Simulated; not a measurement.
Species: At+. Configuration: [Hg] 6p4. Calculated with a radial shooting solver on a logarithmic mesh with Libxc functionals: Dirac Kohn-Sham, PBEsol, spin-unpolarised, spherical densities, point nucleus; open shells are shared between the two j in proportion to 2j + 1.

Unscreened Slater integrals over Kohn-Sham orbitals (hartree). Large and small components are both included.

\begin{tabular}{lr}
integral & value \\ \hline
F0(6p3/2,6p3/2) & 0.35246 \\
F2(6p3/2,6p3/2) & 0.19114 \\
F0(6p3/2,6p1/2) & 0.37256 \\
G2(6p3/2,6p1/2) & 0.19449 \\
F0(6p3/2,6s1/2) & 0.39550 \\
G1(6p3/2,6s1/2) & 0.23096 \\
F0(6p3/2,5d5/2) & 0.43646 \\
F2(6p3/2,5d5/2) & 0.13319 \\
G1(6p3/2,5d5/2) & 0.044390 \\
G3(6p3/2,5d5/2) & 0.039618 \\
F0(6p1/2,6p1/2) & 0.39795 \\
F0(6p1/2,6s1/2) & 0.42800 \\
G1(6p1/2,6s1/2) & 0.28647 \\
F0(6p1/2,5d5/2) & 0.48523 \\
G3(6p1/2,5d5/2) & 0.061394 \\
F0(6s1/2,6s1/2) & 0.46813 \\
F0(6s1/2,5d5/2) & 0.55346 \\
G2(6s1/2,5d5/2) & 0.11156 \\
F0(5d5/2,5d5/2) & 0.79204 \\
F2(5d5/2,5d5/2) & 0.41669 \\
F4(5d5/2,5d5/2) & 0.28025 \\
\end{tabular}

Timing: the calculation behind this took 0.25 s of wall time on one thread of Arm Neoverse N1. The host was shared with other jobs.
